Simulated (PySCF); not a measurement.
C2H9InS, neutral, multiplicity 1. Atoms are numbered in the order given.

```xyz
13

In    -0.0835    -0.4026    -0.4623
H     -1.2104    -1.6946    -0.1276
C      2.0393    -0.7265    -0.0746
H      2.1997    -1.3307     0.8314
H      2.5748     0.2294     0.0355
H      2.4970    -1.2675    -0.9183
C     -0.6973     1.3125    -1.6518
H     -1.7130     1.6379    -1.3819
H     -0.7032     1.0449    -2.7203
H     -0.0053     2.1580    -1.5206
S     -0.5153     0.8791     2.1165
H     -0.0241    -0.1586     2.8279
H      0.6712     1.5248     2.1219
```
Charge 0, spin multiplicity 1.

Geometry optimised at PBE0-D3(BJ)/def2-SVP. The structure was generated by enumeration; whether it is a known compound was not checked. The def2 effective core potentials stand for the cores of In; spin–orbit coupling is left out.

Vertical ionisation energy (IE) and electron affinity (EA) in eV. Rows of orbital energies are one-electron estimates. Where ΔSCF, EOM or ADC give a negative EA the extra electron is unbound and the value depends on the basis.

```csv
level,IE,EA
"−ε(HOMO), −ε(LUMO), r2SCAN/def2-TZVP (PySCF)",5.91,1.05
"−ε(HOMO), −ε(LUMO), PBE/def2-TZVP (PySCF)",___,___
```

Question: Fill in the missing entries. (Estimate from the structure and the level; the computed values follow.)

Answer: 
- −ε(HOMO), −ε(LUMO), PBE/def2-TZVP (PySCF), IE: 5.70
- −ε(HOMO), −ε(LUMO), PBE/def2-TZVP (PySCF), EA: 1.34
